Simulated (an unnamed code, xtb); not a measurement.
PBE-D3(BJ) against CCSD(T) for [AlH2]+, multiplicity 1. Each level is taken at its own relaxed geometries (xtb for GFN2-xTB; the unnamed code for the rest; where no basis is named, def2-TZVP; correlated levels with the program's default frozen cores; DFT functionals carry a dispersion term only where D3 is named; B3LYP without a tag has the VWN-RPA local term).

The structure compared is the lowest at CCSD(T) among those that both levels reach and that pass the checks made (modes over 15 cm⁻¹, clear bonding, no singlet with degenerate open orbitals and, where defined, T1 under 0.022 for singlets or 0.03 for open shells and <S²> within 0.1 of the pure value). Its geometry at CCSD(T):

```xyz
3

Al     0.0000     0.0000    -0.0001
H      1.5496     0.0000     0.0000
H     -1.5496     0.0000     0.0000
```
Charge +1, spin multiplicity 1.

| quantity | GFN2-xTB | B3LYP/6-31G* | HF/STO-3G | PBE-D3(BJ) | MP2/6-31G* | MP2 | CCSD(T) | PBE-D3(BJ) − CCSD(T) |
|---|---|---|---|---|---|---|---|---|
| mean Al–H bond (Å) | 1.525 | 1.557 | 1.468 | 1.566 | 1.554 | 1.543 | 1.550 | +0.016 |
| highest mode (cm⁻¹) | 1958 | 2124 | 2807 | 2045 | 2185 | 2174 | 2120 | -74 |
| harmonic zero-point energy (kcal/mol) | 6.87 | 7.50 | 9.89 | 7.23 | 7.75 | 7.65 | 7.41 | -0.19 |

The ab initio and DFT runs are restricted. Only some starts were tried; other isomers or loose complexes may lie lower. Modes are matched by rank, not by symmetry. 

CCSD(T) is a level with limits of its own, so these are differences from it and not errors. Differences are taken before rounding.
Bonds are judged by distance (1.2 times the sum of covalent radii, 1.32 for bridging hydrogen, 1.5 where pieces are held stiffly; atoms across a flat four-ring of two O, N, S or halogen bridges, and doubly bridged s-block atoms, are not joined).
